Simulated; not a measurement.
`B[SiH](C)CF` + H₂S → `B[SiH](C)S` + `CF` at 298.15 K and 1 bar (ligand exchange at the Si–C bond).

Program: an electronic-structure code. Geometries: PBE0-D4/def2-TZVP. ΔE: electronic, gas phase. CCSD(T)/CBS is the MP2 limit (def2-TZVPP, def2-QZVPP) plus CCSD(T) − MP2 in def2-TZVPP, frozen cores. This one scheme is used for every species. One conformer a species, not always the lowest.

```tsv
species	CCSD(T)/CBS energy (Eh)	H − E (kJ/mol)	S (J/(mol·K))
`B[SiH](C)CF`	-494.54554	274.3	370.9
H₂S	-398.97279	49.9	205.7
`B[SiH](C)S`	-753.91453	219.7	354.6
`CF`	-139.63461	113.4	222.6
```

H − E and S are ideal-gas, rigid-rotor, harmonic terms from PBE0-D4/def2-TZVP, for one conformer and one mirror image of each species. 1 Eh = 2625.50 kJ/mol, R = 8.31446 J/(mol·K).

**Question.** By hand: ΔE, ΔH, ΔS and ΔG.

**Answer.** ΔE = (-753.91453) + (-139.63461) − (-494.54554) − (-398.97279) = -0.03081 Eh = -80.9 kJ/mol. Δ(H − E) = 219.7 + 113.4 − 274.3 − 49.9 = 8.9, so ΔH = -72.0 kJ/mol. ΔS = 354.6 + 222.6 − 370.9 − 205.7 = 0.6 J/(mol·K). ΔG = -72.0 − 298.15 × (0.6)/1000 = -72.2 kJ/mol.

**Question.** By hand: the equilibrium constant, and the temperature at which ΔG would vanish if ΔH and ΔS stayed fixed.

**Answer.** log₁₀ K = −ΔG/(RT ln 10) = 12.6. ΔH and −TΔS have one sign here, so there is no such temperature.

The number of gas molecules stays the same, so ΔS is small and ΔH decides. A doubt of 5 kJ/mol in ΔE shifts log₁₀ K by 0.9 here. Other conformers and mirror images would add mixing entropy, several J/(mol·K) or more a flexible species. These are equilibria of isolated gas molecules and say nothing of rates. Largest T1 diagnostic: 0.011 (customary marks: 0.02 for closed shells, 0.045 for open ones).

ΔS is within the doubt of such terms, so its sign, and with it that verdict, could turn.

Wall times of runs on species here (3 to 13 atoms): PBE0-D4/def2-TZVPP single point (4 runs), 0.25 to 8.5 s each; PBE0-D4/def2-TZVP relaxation (4 runs), 0.6 s to 1.8 min each; MP2/def2-QZVPP single point (2 runs), 32 to 56 s each; CCSD(T)/def2-TZVPP single point (4 runs), 0.3 s to 13 min each. They ran on 2 to 4 threads of Arm Neoverse N1 or Arm Neoverse V1 (where recorded). Some hosts were shared, and the program was a development build.
